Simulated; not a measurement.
**Molecular dynamics of Li$_{24}$H$_{2}$C**

Input:

```yaml
accuracy: low
crystal:
  lattice:
    - [6.98, 0.0, 0.0]
    - [0.0, 10.47, 0.0]
    - [0.0, 0.0, 18.235]
  atoms:
    - { symbol: Li, position: [0.25, 0.1666667, 0.0548396] }
    - { symbol: Li, position: [0.75, 0.1666667, 0.0548396] }
    - { symbol: Li, position: [0.25, 0.5, 0.0548396] }
    - { symbol: Li, position: [0.75, 0.5, 0.0548396] }
    - { symbol: Li, position: [0.25, 0.8333333, 0.0548396] }
    - { symbol: Li, position: [0.75, 0.8333333, 0.0548396] }
    - { symbol: Li, position: [0.0, 0.0, 0.1505347] }
    - { symbol: Li, position: [0.5, 0.0, 0.1505347] }
    - { symbol: Li, position: [0.0, 0.3333333, 0.1505347] }
    - { symbol: Li, position: [0.5, 0.3333333, 0.1505347] }
    - { symbol: Li, position: [0.0, 0.6666667, 0.1505347] }
    - { symbol: Li, position: [0.5, 0.6666667, 0.1505347] }
    - { symbol: Li, position: [0.25, 0.1666667, 0.2462298] }
    - { symbol: Li, position: [0.75, 0.1666667, 0.2462298] }
    - { symbol: Li, position: [0.25, 0.5, 0.2462298] }
    - { symbol: Li, position: [0.75, 0.5, 0.2462298] }
    - { symbol: Li, position: [0.25, 0.8333333, 0.2462298] }
    - { symbol: Li, position: [0.75, 0.8333333, 0.2462298] }
    - { symbol: Li, position: [0.0, 0.0, 0.3419249] }
    - { symbol: Li, position: [0.5, 0.0, 0.3419249] }
    - { symbol: Li, position: [0.0, 0.3333333, 0.3419249] }
    - { symbol: Li, position: [0.5, 0.3333333, 0.3419249] }
    - { symbol: Li, position: [0.0, 0.6666667, 0.3419249] }
    - { symbol: Li, position: [0.5, 0.6666667, 0.3419249] }
    - { symbol: C, position: [0.2375219, 0.0055622, 0.5152267] }
    - { symbol: H, position: [0.3473017, 0.0506491, 0.5481305] }
    - { symbol: H, position: [0.127742, -0.0395247, 0.5481305] }
basis:
  ecutwfc: 420.0
kpoints:
  mp_grid: { grid: [2, 1, 1] }
hamiltonian:
  xc: lda
scf:
  occupations: { method: fermi_dirac, width: 0.05 }
  lower_state_search: "off"
md:
  timestep: 0.5
  n_steps: 240
  ensemble: nve
  initial_velocities: zero
  seed: 579249
  initial_site_velocities:
    - { site: 24, velocity: [0.015079, 0.0, -0.01797] }
    - { site: 25, velocity: [0.015079, 0.0, -0.01797] }
    - { site: 26, velocity: [0.015079, 0.0, -0.01797] }
  constraints: [{ sites: [0, 1, 2, 3, 4, 5] }]
```

Command:

```bash
$ dft run input.yaml --threads 1 --pin off --max-ram 3072MiB --backend cpu --events-out ev --progress --plain --runs-dir out
```

It starts from an unrelaxed structure (largest force component 2.01 eV/Å).

Output, in part (step lines):

```
md step     0: t =     0.00 fs  T =   147.4 K  F+E_penalty+E_count = -5104.64902957 eV  E_kin = 0.400010 eV  conserved = -5104.24901965 eV  (18 SCF iters)
md step     1: t =     0.50 fs  T =   151.1 K  F+E_penalty+E_count = -5104.65912284 eV  E_kin = 0.410065 eV  conserved = -5104.24905751 eV  (9 SCF iters)
md step     2: t =     1.00 fs  T =   156.0 K  F+E_penalty+E_count = -5104.67271220 eV  E_kin = 0.423559 eV  conserved = -5104.24915342 eV  (8 SCF iters)
md step     3: t =     1.50 fs  T =   161.7 K  F+E_penalty+E_count = -5104.68829315 eV  E_kin = 0.439021 eV  conserved = -5104.24927185 eV  (10 SCF iters)
md step     4: t =     2.00 fs  T =   167.5 K  F+E_penalty+E_count = -5104.70398717 eV  E_kin = 0.454615 eV  conserved = -5104.24937251 eV  (10 SCF iters)
md step     5: t =     2.50 fs  T =   172.7 K  F+E_penalty+E_count = -5104.71817687 eV  E_kin = 0.468751 eV  conserved = -5104.24942579 eV  (3 SCF iters)
md step     6: t =     3.00 fs  T =   177.0 K  F+E_penalty+E_count = -5104.72997856 eV  E_kin = 0.480558 eV  conserved = -5104.24942087 eV  (4 SCF iters)
md step     7: t =     3.50 fs  T =   180.5 K  F+E_penalty+E_count = -5104.73941720 eV  E_kin = 0.490051 eV  conserved = -5104.24936633 eV  (5 SCF iters)
[... lines left out ...]
md step   240: t =   120.00 fs  T =   777.6 K  F+E_penalty+E_count = -5106.36000717 eV  E_kin = 2.110687 eV  conserved = -5104.24932019 eV  (8 SCF iters)
```

The steps, from the saved trajectory:

```csv
time (fs),T (K),potential energy less start (eV),conserved less start (meV/atom)
0.0,147,0.000,0.00
4.0,183,-0.098,-0.01
8.0,226,-0.215,-0.01
12.0,270,-0.334,0.00
16.0,344,-0.534,-0.01
20.0,446,-0.810,-0.01
24.0,559,-1.118,0.00
28.0,706,-1.517,0.00
32.0,878,-1.984,-0.03
36.0,936,-2.143,-0.06
40.0,668,-1.415,-0.01
44.0,625,-1.295,0.02
48.0,1006,-2.332,-0.10
52.0,927,-2.117,-0.04
56.0,705,-1.514,0.01
60.0,762,-1.669,-0.04
64.0,838,-1.875,-0.03
68.0,807,-1.790,-0.02
72.0,721,-1.558,-0.02
76.0,640,-1.338,0.01
80.0,683,-1.455,-0.01
84.0,791,-1.747,-0.03
88.0,903,-2.051,0.00
92.0,1049,-2.449,-0.03
96.0,1054,-2.463,-0.06
100.0,831,-1.856,0.00
104.0,797,-1.762,-0.01
108.0,969,-2.232,-0.06
112.0,978,-2.256,-0.03
116.0,895,-2.029,-0.02
120.0,778,-1.711,-0.01
```

The run went to its last step. The conserved energy stayed within 0.1 meV per atom of its start (net change -0.011 meV per atom), so the integration is sound. A run of 0.12 ps of so small a system gives no equilibrium averages. Limits of this set-up: coarse k mesh, thin slab, slab without dipole correction, low accuracy level.

Mean squared displacements from the first frame to the last: Li 0.33 Å², C 10.00 Å², H 12.34 Å².

Last frame:

```xyz
27
Lattice="6.9800 0.0000 0.0000 0.0000 10.4700 0.0000 0.0000 0.0000 18.2350" Properties=species:S:1:pos:R:3
Li 1.745 1.745 1.000
Li 5.235 1.745 1.000
Li 1.745 5.235 1.000
Li 5.235 5.235 1.000
Li 1.745 8.725 1.000
Li 5.235 8.725 1.000
Li 0.038 0.015 2.669
Li 3.644 -0.025 2.511
Li 0.204 3.578 2.725
Li 3.380 3.253 2.915
Li 0.182 6.888 2.704
Li 3.433 7.233 2.959
Li 1.716 1.194 5.407
Li 5.878 2.105 4.155
Li 1.707 5.236 4.522
Li 5.076 5.203 4.532
Li 1.784 9.362 5.382
Li 5.867 8.405 4.143
Li -0.704 -0.181 6.325
Li 4.426 0.071 4.789
Li -0.019 3.558 6.181
Li 3.550 3.140 6.311
Li -0.019 6.859 6.171
Li 3.552 7.435 6.339
C 2.628 -0.011 6.386
H 1.629 0.067 6.880
H 3.180 0.578 7.183
```

Run time: 25 min on 1 thread of Arm Neoverse V1 (shared host), peak memory 1.1 GiB.
